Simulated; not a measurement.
Reactions of `C[O][Ge]([CH3])([OH])[OH]`.

Computed with an electronic-structure code on PBE0-D4/def2-TZVP structures; ΔE is electronic, products minus reactants. CCSD(T)/CBS is the MP2 limit (def2-TZVPP, def2-QZVPP) plus CCSD(T) − MP2 in def2-TZVPP, frozen cores. This one scheme is used for every species. DFT in def2-TZVPP. B3LYP here is the variant with VWN-RPA as its local correlation; programs differ in this. No spin–orbit coupling; open shells (•) take unrestricted orbitals. For Ge outer-core shells are correlated without core-valence functions, which leaves a few kJ/mol of doubt a bond. Scalar relativity is left out up to krypton. Each species was taken in one conformer, which may not be the lowest.

| reaction | r2SCAN-D4 (eV) | B3LYP-D4 (eV) | CCSD(T)/CBS(def2) (eV) |
| --- | --- | --- | --- |
| `C[O][Ge]([CH3])([OH])[OH]` + H–F → `[CH3][Ge]([OH])([OH])[F]` + CH₃OH | -0.41 | -0.39 | -0.31 |
| `C[O][Ge]([CH3])([OH])[OH]` → `[CH2]` (triplet) + `[CH3][Ge]([OH])([OH])[OH]` | 3.70 | 3.90 | 3.91 |
| `C[O][Ge]([CH3])([OH])[OH]` + `[OH][Al]([F])[O][SiH3]` → `C[O][Al]([F])[O][SiH3]` + `C[O][GeH]([OH])[OH]` | 1.10 | 1.03 | 1.16 |
| `C[O][Ge]([CH3])([OH])[OH]` + `[SiH3][SiH2]S` → `CS[SiH2][SiH3]` + `[CH3][Ge]([OH])([OH])[OH]` | -0.48 | -0.44 | -0.49 |
| `C[O][Ge]([CH3])([OH])[OH]` + SiH₄ → `[CH3][Ge]([OH])([OH])[SiH3]` + CH₃OH | 0.43 | 0.43 | 0.45 |
| `C[O][Ge]([CH3])([OH])[OH]` + H₂O → `[CH3][Ge]([OH])([OH])[OH]` + CH₃OH | -0.01 | 0.00 | 0.02 |
| `C[O][Ge]([CH3])([OH])[OH]` + HCl → `C[O][Ge]([CH3])([OH])[Cl]` + H₂O | -0.47 | -0.47 | -0.46 |
| `C[O][Ge]([CH3])([OH])[OH]` → `[CH2]` (triplet) + `C[O][GeH]([OH])[OH]` | 4.77 | 4.91 | 5.02 |
| `C[O][Ge]([CH3])([OH])[OH]` → `[CH3][Ge]([OH])[OH]`• + `C[O]`• | 3.99 | 3.99 | 4.51 |
| `C[O][Ge]([CH3])([OH])[OH]` + `CB(O)S` → `CSB(C)O` + `C[O][GeH]([OH])[OH]` | 0.59 | 0.57 | 0.62 |

Largest T1 diagnostic: 0.019, for `C[O]`•.

Wall-clock times of runs on species here (2 to 14 atoms): PBE0-D4/def2-TZVPP single point (20 runs), 0.15 to 7.5 s each on 2 to 4 threads, plus one NVIDIA H100 GPU for 4 of the runs; PBE0-D4/def2-TZVP vibrational analysis (15 runs), 0.8 s to 3.4 min each on 2 to 4 threads. They ran on various AMD EPYC, Arm Neoverse and Intel Xeon processors (where recorded). Some hosts and some GPUs were shared, and the program was a development build.
